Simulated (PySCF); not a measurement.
**Correlation energy of Fe¹⁶⁺ (iron, charge +16)**

[Ne], closed-shell 1S. All numbers are calculated (PySCF 2.14, no relativity, point nucleus, in an uncontracted even-tempered set (15 s from 3.1 bohr⁻², ratio 2.5; 10 p from 4 bohr⁻², ratio 2.5; 5 d from 21 bohr⁻², ratio 2.7; 5 f from 32 bohr⁻², ratio 2.7)). Frozen: nothing; 10 electrons correlated; the 12 highest virtual orbitals of each spin left out.

```
  level  correlation energy (mhartree)
   CCSD                        -366.26
    (T)                          -0.35
CCSD(T)                        -366.61
```

Diagnostics: T1 = 0.00017, D1 = 0.0003, largest double amplitude 0.006.

Cost of the coupled-cluster step: about 14 core-seconds, for 10 correlated electrons.
